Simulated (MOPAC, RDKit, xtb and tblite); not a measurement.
Conformational energy of SMILES c1cccc([SiH2]CS)c1. Scanned: dihedral H10–S1–C2–Si3; all other coordinates were relaxed at GFN2-xTB. Points at φ and −φ are mirror images. Heavy atoms are numbered in the order of the SMILES SC[SiH2]c1ccccc1, hydrogens after them in the order of the atoms that carry them; the mirror image has the same energies with the sign of each dihedral reversed.

Computed with: MMFF94 // GFN2-xTB (RDKit); PM7, restricted, heats of formation // GFN2-xTB (MOPAC); GFN2-xTB (xtb and tblite).

Energies in kcal/mol, each method relative to its own lowest point.

```tsv
φ / °	MMFF94	PM7	GFN2-xTB
-165	0.3	0.1	1.1
-150	0.7	0.2	1.4
-135	1.2	0.4	1.7
-120	1.3	0.6	1.7
-105	1.1	0.7	1.4
-90	0.6	0.9	0.8
-75	0.1	1.3	0.3
-60	0.0	1.8	0.0
-45	0.4	2.4	0.1
-30	1.1	3.0	0.4
-15	1.8	3.4	0.7
0	2.1	3.5	0.9
15	1.8	3.4	0.7
30	1.1	3.0	0.4
45	0.4	2.4	0.1
60	0.0	1.8	0.0
75	0.1	1.3	0.3
90	0.6	0.9	0.8
105	1.1	0.7	1.4
120	1.3	0.6	1.7
135	1.2	0.4	1.7
150	0.7	0.2	1.4
165	0.3	0.1	1.1
180	0.1	0.0	0.9
```

MMFF94 has few fitted parameters for silicon.
